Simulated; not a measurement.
Initial-state core-level shifts of the dubnium ion Db3+ when its valence configuration changes from [Rn] 5f14 6d2. Method: Dirac Kohn-Sham, BLYP, spin-unpolarised, spherical densities, finite nucleus; open shells fill j = l - 1/2 first; Fermi nuclear charge, rms radius 5.96 fm (estimated from 0.836 A^(1/3) + 0.57 fm); computed with a radial shooting solver on a logarithmic mesh with Libxc functionals. Shifts are changes of the shell-averaged eigenvalues in eV (positive: less bound); the change of the density at the nucleus, which sets a Mossbauer isomer shift, is in e/bohr^3, on a base of 1.878e+07.

valence                1s       4p       5s       6s  density at nucleus
5f13 6d2 7s1       -8.812   -9.702   -9.470   -6.594               +1406
5f13 6d2 7p1       -9.818  -10.719  -10.485   -7.588                +564
5f14 7s2           -4.551   -4.670   -4.653   -4.648               +2047
5f14 6d1 7p1       -3.245   -3.314   -3.307   -3.297                +177
5f12 6d2 7s2      -18.082  -19.917  -19.369  -13.300               +3030
5f13 6d3           -6.495   -7.323   -7.103   -4.253                +375
5f14 7p2           -6.577   -6.718   -6.697   -6.651                +386
5f12 6d2 7p2      -20.031  -21.900  -21.345  -15.220               +1202
5f13.5 6d2 7s0.5   -4.345   -4.783   -4.677   -3.280                +675

Cost: 10 timed runs behind this took 0.32 to 0.37 s of wall time each (median 0.35 s), on one thread (processor not recorded).
